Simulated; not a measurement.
The mendelevium ion Md2+ inside a hard spherical wall (all orbitals vanish at R), configuration held at [Rn] 5f13 and not refilled when levels cross. Calculated with a radial shooting solver on a logarithmic mesh with Libxc functionals: scalar-relativistic Kohn-Sham, PBEsol, spin-polarised, spherical densities, finite nucleus; open shells are filled with parallel spins first (spin-orbit coupling, left out, can overturn this in heavy ions); Fermi nuclear charge, rms radius 5.89 fm (estimated from 0.836 A^(1/3) + 0.57 fm). Eigenvalues in eV for spin up, with the zero of energy where the potential of the charges vanishes at infinity; a dash marks a level that is unbound or too diffuse for the functional's potential to be trusted. A positive occupied level is held by the wall or, in an anion where self-interaction has pushed it up, behind a barrier. The pressure on the wall is -dE/dV.

R (bohr)  E (hartree)  kinetic (hartree)    e(5d)    e(6s)    e(6p)    e(5f)  e(7s, empty)  e(6d, empty)  pressure (GPa)
free      -35599.5168          43733.179  -156.68  -77.060  -40.458  -20.634       -15.796       -12.966               0
20        -35599.5168          43733.179  -156.68  -77.060  -40.458  -20.634       -15.796       -12.966        < 0.0001
12        -35599.5168          43733.179  -156.68  -77.060  -40.458  -20.634       -15.796       -12.966        < 0.0001
10        -35599.5168          43733.179  -156.68  -77.060  -40.458  -20.634       -15.795       -12.965        < 0.0001
7         -35599.5167          43733.179  -156.68  -77.056  -40.455  -20.630       -15.707       -12.916         0.00488
4         -35599.4667          43733.612  -155.52  -76.113  -39.581  -19.567        -9.290        -9.870            18.2
3.5       -35599.3399          43734.559  -153.76  -74.703  -38.143  -17.940        -2.394        -6.589            86.0
2.5       -35597.0596          43747.756  -138.72  -62.515  -23.398   -3.800        50.023        18.844            2520

Timing: 8 timed runs behind this took 0.34 to 0.4 s of wall time each (median 0.38 s), on one thread (processor not recorded).
